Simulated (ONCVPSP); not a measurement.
## revPBE ONCV dataset for Cu (Z = 29), scalar-relativistic all-electron reference.

ONCVPSP 4.0.1 was run on this input:

```
# ATOM AND REFERENCE CONFIGURATION
# atsym  z   nc   nv     iexc    psfile
  Cu 29.00    3    4  -102130      upf
#
#   n    l    f
    1    0    2.00
    2    0    2.00
    2    1    6.00
    3    0    2.00
    3    1    6.00
    3    2   10.00
    4    0    1.00
#
# PSEUDOPOTENTIAL AND OPTIMIZATION
# lmax
    3
#
#   l,   rc,      ep,       ncon, nbas, qcut
    0    1.40    0.00    4    9    6.80
    1    0.80    0.00    4    7   10.10
    2    0.80    0.00    4    9   19.40
    3    1.30    0.35    3    7    9.20
#
# LOCAL POTENTIAL
# lloc, lpopt,  rc(5),   dvloc0
    2    5    0.80    0.00
#
# VANDERBILT-KLEINMAN-BYLANDER PROJECTORs
# l, nproj, debl
    0    2    2.20
    1    3    1.00
    2    0    2.70
    3    1    3.30
#
# MODEL CORE CHARGE
# icmod, fcfact, rcfact
    3    2.75    1.45
#
# LOG DERIVATIVE ANALYSIS
# epsh1, epsh2, depsh
   -6.00    5.00    0.04
#
# OUTPUT GRID
# rlmax, drl
    6.00    0.01
#
# TEST CONFIGURATIONS
# ncnf
    4
# nvcnf
#   n    l    f
    4
    3    0    2.00
    3    1    6.00
    3    2   10.00
    4    0    0.00
#
    4
    3    0    2.00
    3    1    6.00
    3    2    9.00
    4    0    0.00
#
    4
    3    0    2.00
    3    1    6.00
    3    2    8.00
    4    0    0.00
#
    5
    3    0    2.00
    3    1    6.00
    3    2    9.00
    4    0    1.00
    4    1    1.00
#
```

Command:

```bash
oncvpsp.x < Cu.dat > Cu.out
```

Output (shortened: citation, most of the input echo, consistency checks and plot data are left out):

```
ONCVPSP  (Optimized Norm-Conservinng Vanderbilt PSeudopotential)
scalar-relativistic version 4.0.1

#   n    l    f        energy (Ha)
    1    0    2.00    -3.2529883E+02
    2    0    2.00    -3.9048250E+01
    2    1    6.00    -3.3693733E+01
    3    0    2.00    -4.2159310E+00
    3    1    6.00    -2.6498829E+00
    3    2   10.00    -1.8220119E-01
    4    0    1.00    -1.6568328E-01

Reference configufation results
  iterations    32
  all-electron total energy (Ha)   -1.65499954D+03

Begin loop to  construct optimized pseudo wave functions
and semi-local pseudopoentials for all angular momenta

Calculating optimized projector #   1

 for l=   0

    Fraction of norm inside rc  0.981231
    Optimizing pswf for qcut=   6.81 a_B^-1,  ecut=  23.20 Ha
    Residual kinetic energy error=  6.69D-06 Ha

    Energy error per electron        Cutoff
         Ha          eV             Ha
         0.01000     0.27211       13.28
         0.00100     0.02721       17.04
         0.00010     0.00272       20.06
         0.00001     0.00027       23.04

Calculating optimized projector #   2

 for l=   0

    Fraction of norm inside rc  0.056292
    Optimizing pswf for qcut=   6.81 a_B^-1,  ecut=  23.20 Ha
    Residual kinetic energy error=  2.61D-05 Ha

    Energy error per electron        Cutoff
         Ha          eV             Ha
         0.01000     0.27211        8.80
         0.00100     0.02721       12.70
         0.00010     0.00272       16.12
         0.00001     0.00027       60.86

WARNING wellstate: negative energy specified for n= 4 l=  1
WARNING scattering state with energy  0.25000000
WARNING will be used for the first projector

   Wellstate for l =  1  n =  4
     eigenvalue =   0.2500
     asymptotic potential =   0.7500
     half-point radius =  3.6394

   Wellstate for l =  1  n =  5
     eigenvalue =   1.2500
     asymptotic potential =   1.7500
     half-point radius =  3.8264

Calculating optimized projector #   1

 for l=   1

    Fraction of norm inside rc  0.627169
    Optimizing pswf for qcut=  10.11 a_B^-1,  ecut=  51.11 Ha
    Residual kinetic energy error=  7.03D-04 Ha

    Energy error per electron        Cutoff
         Ha          eV             Ha
         0.01000     0.27211       33.60
         0.00100     0.02721       43.76
         0.00010     0.00272      200.37
         0.00001     0.00027      241.37

Calculating optimized projector #   2

 for l=   1

    Fraction of norm inside rc  0.031076
    Optimizing pswf for qcut=  10.11 a_B^-1,  ecut=  51.11 Ha
    Residual kinetic energy error=  5.42D-05 Ha

    Energy error per electron        Cutoff
         Ha          eV             Ha
         0.01000     0.27211       24.77
         0.00100     0.02721       34.21
         0.00010     0.00272       43.37
         0.00001     0.00027      121.30

Calculating optimized projector #   3

 for l=   1

    Fraction of norm inside rc  0.026723
    Optimizing pswf for qcut=  10.11 a_B^-1,  ecut=  51.11 Ha
    Residual kinetic energy error=  6.03D-05 Ha

    Energy error per electron        Cutoff
         Ha          eV             Ha
         0.01000     0.27211       25.29
         0.00100     0.02721       34.80
         0.00010     0.00272       44.10
         0.00001     0.00027      121.05

Calculating optimized projector #   1

 for l=   2

    Fraction of norm inside rc  0.451833
    Optimizing pswf for qcut=  19.39 a_B^-1,  ecut= 187.91 Ha
    Residual kinetic energy error=  3.14D-05 Ha

    Energy error per electron        Cutoff
         Ha          eV             Ha
         0.01000     0.27211      115.51
         0.00100     0.02721      140.59
         0.00010     0.00272      162.97

   Wellstate for l =  3  n =  4
     eigenvalue =   0.3500
     asymptotic potential =   0.8500
     half-point radius =  9.1524

Calculating optimized projector #   1

 for l=   3

    Fraction of norm inside rc  0.000099
    Optimizing pswf for qcut=   9.21 a_B^-1,  ecut=  42.44 Ha
    Residual kinetic energy error=  5.59D-09 Ha

    Energy error per electron        Cutoff
         Ha          eV             Ha
         0.01000     0.27211        0.80
         0.00100     0.02721        1.50
         0.00010     0.00272        4.33
         0.00001     0.00027       12.92

Construct Vanderbilt / Kleinmman-Bylander projectors

B matrix Hermiticity error, ll=   0
   1   2    4.1492E-04

  Orthonormal projector coefficients  3.1151E+01  2.4430E+00

B matrix Hermiticity error, ll=   1
   1   2    3.4992E-04
   1   3   -4.6222E-04
   2   3    3.1810E-05

  Orthonormal projector coefficients -9.6308E+01  3.7484E+01  1.1444E+01

Model core correction analysis
  based on d2Exc/dn_idn_j

d2excae - all-electron derivatives

   -4.352264D-02   -4.023895D-02   -2.753068D-02   -1.403845D-03
   -4.023915D-02   -3.861563D-02   -2.728452D-02   -1.696414D-03
   -2.753106D-02   -2.728475D-02   -2.484981D-02   -7.346259D-03
   -1.403671D-03   -1.695997D-03   -7.343978D-03   -3.678670D-02

d2excps - pseudofunction derivatives with no core correction

   -5.529104D-02   -4.013923D-02   -3.029709D-02   -2.174181D-03
   -4.014045D-02   -3.921235D-02   -2.989635D-02   -1.657953D-03
   -3.029822D-02   -2.989654D-02   -2.639133D-02   -7.427494D-03
   -2.174391D-03   -1.657529D-03   -7.425215D-03   -3.682568D-02

rms 2nd derivative error    3.273049E-03

rmatch, rhocmatch    0.3397   94.6180

Teter function model core charge with specified parameters

d2excps - pseudofunction derivatives with core correction

   -4.060021D-02   -3.735264D-02   -2.835086D-02   -1.391040D-03
   -3.735253D-02   -3.817861D-02   -2.882951D-02   -1.509851D-03
   -2.835101D-02   -2.882973D-02   -2.531293D-02   -7.330931D-03
   -1.390853D-03   -1.509426D-03   -7.328650D-03   -3.678415D-02

rms 2nd derivative error    1.409762E-03

Pseudoatom total energy -198.052717

Diagnostic tests using Vanderbilt-Kleinman-Bylander pseudopotentials
  1 or more projectors used as specified by nproj input data

   l    rcore       rmatch      e in        delta e   norm test  slope test

   0   1.4020244   1.4445929  -4.2159310   0.0000051   1.0002222   1.0001907
   0   1.4020244   1.4445929  -0.1656833   0.0000025   1.0000284   1.0000221

   1   0.8037914   0.8281963  -2.6498829  -0.0001369   1.0002199   1.0002606
   1   0.8037914   0.8281963   0.2500000  -0.0001174   1.0005131   1.0005131
   1   0.8037914   0.8281963   1.2500000  -0.0001253   1.0005766   1.0005766

   2   0.8037914   0.8281963  -0.1822012   0.0000228   1.0000130   0.9999910

   3   1.3049077   1.3445275   0.3500000  -0.0000456   1.0000063   1.0000063

 Testing for bound ghosts
   n   l    E NL Schr. Eq   E Basis Diag.   E Cutoff

   1   0       -4.215926       -4.215900    178.74
   2   0       -0.165681       -0.065261    178.74

   2   1       -2.650020       -2.645404    467.65

 Testing for highly-localized positive-energy ghosts
       l    <radius>/rc     E Basis Diag.   E Cutoff

       0        0.389400        4.454488    178.74  WARNING - GHOST(+)

       1        0.975547       29.856048    467.65  WARNING - GHOST(+)

       1        0.370451       92.161629    467.65  WARNING - GHOST(+)

       3        0.894088        9.738047    123.84  WARNING - GHOST(+)

Test configuration 0

   n   l     f        eae           eps        diff
   1   0  2.0000 -325.29882710
   2   0  2.0000  -39.04825027
   2   1  6.0000  -33.69373310
   3   0  2.0000   -4.21593101   -4.21592587    5.14D-06
   3   1  6.0000   -2.64988291   -2.65001982   -1.37D-04
   3   2 10.0000   -0.18220119   -0.18217836    2.28D-05
   4   0  1.0000   -0.16568328   -0.16568081    2.47D-06

    Total energies and differences
      AE_ref= -1.65499954D+03  AE_tst= -1.65499954D+03  dif=  0.00D+00
      PS_ref= -1.98052717D+02  PS_tst= -1.98052717D+02  dif=  7.96D-13
      PSP excitation error= -7.96D-13

Test configuration 1

psatom: WARNING lschvkbb convergence error n,l,iter=   3   2  35
ea(ii),et,emin,emax -3.573686E-01 -3.931054E-01 -3.931054E-01 -3.931054E-01
run_config: WARNING for fully non-local PS atom, stg. 1
 WARNING no output for configuration 2

Test configuration 2

   n   l     f        eae           eps        diff
   1   0  2.0000 -326.23998393
   2   0  2.0000  -39.99202996
   2   1  6.0000  -34.63694516
   3   0  2.0000   -5.15465103   -5.15550439   -8.53D-04
   3   1  6.0000   -3.58468825   -3.58513513   -4.47D-04
   3   2  9.0000   -1.08420767   -1.08437504   -1.67D-04

    Total energies and differences
      AE_ref= -1.65499954D+03  AE_tst= -1.65392572D+03  dif=  1.07D+00
      PS_ref= -1.98052717D+02  PS_tst= -1.96978848D+02  dif=  1.07D+00
      PSP excitation error= -4.14D-05

Test configuration 3

psatom: WARNING lschvkbb convergence error n,l,iter=   3   2   3
ea(ii),et,emin,emax -1.821784E-01 -2.003962E-01 -2.003962E-01 -2.003962E-01
run_config: WARNING for fully non-local PS atom, stg. 1
 WARNING no output for configuration 4

Test configuration 4

   n   l     f        eae           eps        diff
   1   0  2.0000 -325.56907752
   2   0  2.0000  -39.33565136
   2   1  6.0000  -33.97930299
   3   0  2.0000   -4.48955799   -4.49102036   -1.46D-03
   3   1  6.0000   -2.91889544   -2.91958022   -6.85D-04
   3   2  9.0000   -0.42402005   -0.42400122    1.88D-05
   4   0  1.0000   -0.25951202   -0.25954429   -3.23D-05
   4   1  1.0000   -0.07554564   -0.07554147    4.17D-06

    Total energies and differences
      AE_ref= -1.65499954D+03  AE_tst= -1.65474952D+03  dif=  2.50D-01
      PS_ref= -1.98052717D+02  PS_tst= -1.97802759D+02  dif=  2.50D-01
      PSP excitation error=  6.52D-05
```

The run took about 5 s on one core of a shared server CPU.
